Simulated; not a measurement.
Reactions of C$_{2}$H$_{6}$N$_{2}$Si, SMILES `C=NC=N[SiH3]`.

Isolated molecules relaxed with PBE0-D4/def2-TZVP; ΔE leaves out vibrations. CCSD(T)/CBS adds triple-zeta CCSD(T) − MP2 to the extrapolated MP2 energy (def2 sets, frozen cores). This one scheme is used for every species. Double bonds are as drawn, so ΔE can hold a change between cis and trans. Elements past krypton have def2 core potentials. For I, Se outer-core shells are correlated without core-valence functions, which leaves a few kJ/mol of doubt a bond. Scalar relativity is left out up to krypton. Each species was taken in one conformer, which may not be the lowest.

(1) Order these by ΔE at CCSD(T)/CBS, lowest first. (Best estimate.)
A. `C=N/C=N/[SiH3]` + `NC[SeH]` → `NC[Se][SiH3]` + `C=NC=N`
B. `C=N/C=N/[SiH3]` + HI → `[SiH3]I` + `C=NC=N`
C. `C=N/C=N/[SiH3]` + `CO[SiH](O)Cl` → `CO[SiH](Cl)O[SiH3]` + `C=NC=N`
D. `C=N/C=N/[SiH3]` + `[OH][AlH2]` → `[AlH2][O]/C=N\[SiH3]` + `C=N`

Largest T1 diagnostic: 0.015, for `C=N/C=N/[SiH3]`.

Results:

(1) C (-15.9 kcal/mol), B (-11.4 kcal/mol), A (-7.8 kcal/mol), D (+2.0 kcal/mol).

Wall times of runs on species here: PBE0-D4/def2-TZVP vibrational analysis (7 runs), 3.6 s to 2.8 min each. They ran on 2 to 4 threads of Arm Neoverse V1 or Arm Neoverse V2 (where recorded). Some shared hosts; development build.
